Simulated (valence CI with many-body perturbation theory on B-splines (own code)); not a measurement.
# Md⁹⁵⁺: electric-dipole lines

Level of theory: relativistic CI+MBPT: four valence electrons over a frozen Dirac-Fock core [He], radial functions for each j: 11 s, 11 p, 9 d, 7 f, 5 g, 2 h, 1 i, with the one-electron correlation potential Σ1 (screened to all orders), the two-electron term Σ2, the three-electron term Σ3, Breit, model QED; selected single and double excitations, second order for the rest (own B-spline code, finite nucleus).

The last digits are not significant, and no measured levels were compared; by estimate large intervals hold to a few tenths of a per cent, small ones and those within an open d or f shell to about a per cent. Among the levels kept, up to 330 cm⁻¹ of a level comes from second order outside the variational space, and about a tenth of that is noise between levels of different J, which matters for small intervals.

Lines 1 to 50 of 251 in falling wavelength, among levels below 2310.1 Ry, chosen from the strongest by gf and those to the six lowest levels. Wavelengths and rates use the calculated energies. Electric multipoles are in the length gauge, E1 and E2 with the static RPA response of the core. Weak lines are less certain than strong ones. Lines between different terms over intervals too small for the method are left out, as are lines whose strength nearly cancels. The highest levels of a list are the least certain.

Levels are named by their leading jj configuration (3d3/2^4 stands for four electrons in 3d with j = 3/2), which in mixed levels can hold well under half, so a name can repeat and another be missing. Letters in brackets count levels of one name in rising energy.

| λ vac (Å) | Upper | Lower | A (s⁻¹) | S (a.u.) |
| --- | --- | --- | --- | --- |
| 53.06 | (2s 2p1/2 2p3/2 3p1/2) J=2 [b] | (2s 2p1/2 2p3/2 3s) J=3 | 3.39e+10 | 1.25e-02 |
| 31.23 | (2s 2p1/2 2p3/2^2) J=2 [a] | (2s^2 2p3/2^2) J=2 | 5.64e+09 | 4.24e-04 |
| 28.15 | (2s 2p1/2 2p3/2^2) J=3 | (2s^2 2p3/2^2) J=2 | 2.58e+10 | 1.99e-03 |
| 26.13 | (2s 2p1/2^2 3d5/2) J=3 | (2s^2 2p1/2 3d5/2) J=2 | 1.28e+11 | 7.87e-03 |
| 24.69 | (2s 2p1/2^2 2p3/2) J=2 | (2s^2 2p1/2 2p3/2) J=2 | 3.34e+10 | 1.24e-03 |
| 24.03 | (2s 2p1/2^2 2p3/2) J=2 | (2s^2 2p1/2 2p3/2) J=1 | 3.78e+10 | 1.29e-03 |
| 23.25 | (2s 2p1/2^2 3d5/2) J=3 | (2s 2p1/2^2 3p3/2) J=2 | 5.27e+11 | 2.29e-02 |
| 22.97 | (2s 2p1/2^2 3d5/2) J=2 | (2s 2p1/2^2 3p3/2) J=1 | 6.33e+11 | 1.89e-02 |
| 22.94 | (2s^2 2p1/2 3d5/2) J=3 | (2s^2 2p1/2 3p3/2) J=2 | 6.85e+11 | 2.85e-02 |
| 22.92 | (2s^2 2p1/2 3d5/2) J=2 | (2s^2 2p1/2 3p3/2) J=1 | 6.71e+11 | 1.99e-02 |
| 20.79 | (2s 2p1/2 2p3/2^2) J=1 [a] | (2s^2 2p3/2^2) J=2 | 6.06e+10 | 8.06e-04 |
| 20.75 | (2s 2p1/2 2p3/2^2) J=2 [b] | (2s^2 2p3/2^2) J=2 | 4.40e+10 | 9.69e-04 |
| 20.48 | (2s 2p1/2 2p3/2^2) J=1 [b] | (2s^2 2p3/2^2) J=2 | 1.50e+09 | 1.91e-05 |
| 19.34 | (2s 2p1/2^2 2p3/2) J=1 | (2s^2 2p1/2 2p3/2) J=2 | 1.18e+11 | 1.26e-03 |
| 18.93 | (2s 2p1/2^2 2p3/2) J=1 | (2s^2 2p1/2 2p3/2) J=1 | 2.50e+10 | 2.51e-04 |
| 15.16 | (2s^2 2p1/2 4d3/2) J=1 | (2s^2 2p1/2 4p1/2) J=0 | 5.35e+12 | 2.76e-02 |
| 14.88 | (2s^2 2p1/2 4d3/2) J=2 | (2s^2 2p1/2 4p1/2) J=1 | 8.44e+12 | 6.85e-02 |
| 14.68 | (2s^2 2p1/2 4d3/2) J=1 | (2s^2 2p1/2 4p1/2) J=1 | 3.00e+12 | 1.41e-02 |
| 14.56 | (2s^2 2p1/2 4p3/2) J=1 | (2s^2 2p1/2 4s) J=1 | 3.44e+12 | 1.57e-02 |
| 14.54 | (2s^2 2p1/2 4p3/2) J=2 | (2s^2 2p1/2 4s) J=1 | 1.03e+13 | 7.80e-02 |
| 14.52 | (2s^2 2p1/2 4p3/2) J=1 | (2s^2 2p1/2 4s) J=0 | 6.87e+12 | 3.11e-02 |
| 6.318 | (2s^2 2p1/2 3d3/2) J=1 | (2s^2 2p1/2 3p1/2) J=0 | 1.67e+13 | 6.24e-03 |
| 6.182 | (2s^2 2p3/2 3d3/2) J=2 | (2s^2 2p3/2 3p1/2) J=1 | 1.34e+13 | 7.81e-03 |
| 6.179 | (2s^2 2p3/2 3d3/2) J=2 | (2s^2 2p3/2 3p1/2) J=2 | 1.32e+13 | 7.67e-03 |
| 6.171 | (2s 2p1/2^2 3d3/2) J=1 | (2s 2p1/2^2 3p1/2) J=0 | 1.84e+13 | 6.42e-03 |
| 6.157 | (2s 2p1/2^2 3d3/2) J=1 | (2s 2p1/2^2 3p1/2) J=1 | 9.45e+12 | 3.27e-03 |
| 6.156 | (2s^2 2p3/2 3d3/2) J=3 | (2s^2 2p3/2 3p1/2) J=2 | 2.64e+13 | 2.13e-02 |
| 6.145 | (2s 2p1/2^2 3d3/2) J=2 | (2s 2p1/2^2 3p1/2) J=1 | 2.76e+13 | 1.58e-02 |
| 6.142 | (2s 2p1/2^2 3p3/2) J=1 | (2s 2p1/2^2 3s) J=0 | 2.60e+13 | 8.93e-03 |
| 6.125 | (2s^2 2p3/2 3d3/2) J=1 | (2s^2 2p3/2 3p1/2) J=1 | 2.26e+13 | 7.69e-03 |
| 6.123 | (2s^2 2p3/2 3d3/2) J=1 | (2s^2 2p3/2 3p1/2) J=2 | 4.70e+12 | 1.60e-03 |
| 6.120 | (2s^2 2p1/2 3d3/2) J=2 | (2s^2 2p1/2 3p1/2) J=1 | 2.78e+13 | 1.58e-02 |
| 6.088 | (2s^2 2p3/2 3d3/2) J=0 | (2s^2 2p3/2 3p1/2) J=1 | 2.78e+13 | 3.09e-03 |
| 6.078 | (2s^2 2p3/2 3p3/2) J=1 | (2s^2 2p3/2 3s) J=1 | 3.32e+13 | 1.10e-02 |
| 6.042 | (2s^2 2p3/2 3p3/2) J=3 | (2s^2 2p3/2 3s) J=2 | 4.13e+13 | 3.15e-02 |
| 6.035 | (2s^2 2p3/2 3p3/2) J=1 | (2s^2 2p3/2 3s) J=2 | 6.90e+12 | 2.25e-03 |
| 6.035 | (2s^2 2p1/2 3d3/2) J=1 | (2s^2 2p1/2 3p1/2) J=1 | 1.01e+13 | 3.28e-03 |
| 5.989 | (2s^2 2p1/2 3p3/2) J=2 | (2s^2 2p1/2 3s) J=1 | 4.24e+13 | 2.25e-02 |
| 5.987 | (2s 2p1/2^2 3p3/2) J=2 | (2s 2p1/2^2 3s) J=1 | 3.97e+13 | 2.10e-02 |
| 5.983 | (2s^2 2p1/2 3p3/2) J=1 | (2s^2 2p1/2 3s) J=1 | 1.45e+13 | 4.60e-03 |
| 5.974 | (2s^2 2p1/2 3p3/2) J=1 | (2s^2 2p1/2 3s) J=0 | 2.88e+13 | 9.08e-03 |
| 5.943 | (2s^2 2p3/2 3p3/2) J=2 | (2s^2 2p3/2 3s) J=1 | 2.21e+13 | 1.14e-02 |
| 5.940 | (2s 2p1/2^2 3p3/2) J=1 | (2s 2p1/2^2 3s) J=1 | 1.48e+13 | 4.60e-03 |
| 5.902 | (2s^2 2p3/2 3p3/2) J=2 | (2s^2 2p3/2 3s) J=2 | 2.20e+13 | 1.12e-02 |
| 5.822 | (2s^2 2p1/2 3d5/2) J=2 | (2s 2p1/2^2 3s) J=1 | 3.09e+12 | 1.51e-03 |
| 5.821 | (2s^2 2p3/2 3p3/2) J=0 | (2s^2 2p3/2 3s) J=1 | 4.70e+13 | 4.57e-03 |
| 2.220 | (2s 2p1/2^2 4p1/2) J=1 | (2s 2p1/2^2 3d3/2) J=2 | 9.81e+13 | 1.59e-03 |
| 2.219 | (2s 2p1/2^2 4p1/2) J=0 | (2s 2p1/2^2 3d3/2) J=1 | 1.20e+14 | 6.46e-04 |
| 2.218 | (2s^2 2p1/2 4p1/2) J=0 | (2s^2 2p1/2 3d3/2) J=1 | 1.17e+14 | 6.28e-04 |
| 2.217 | (2s^2 2p1/2 4p1/2) J=1 | (2s^2 2p1/2 3d3/2) J=2 | 1.00e+14 | 1.62e-03 |

Timing: the run behind this took 4.1 min of wall time on one thread of Intel Xeon Platinum 8259CL (Skylake/Cascade Lake). The host was shared with other jobs, which can slow a run.
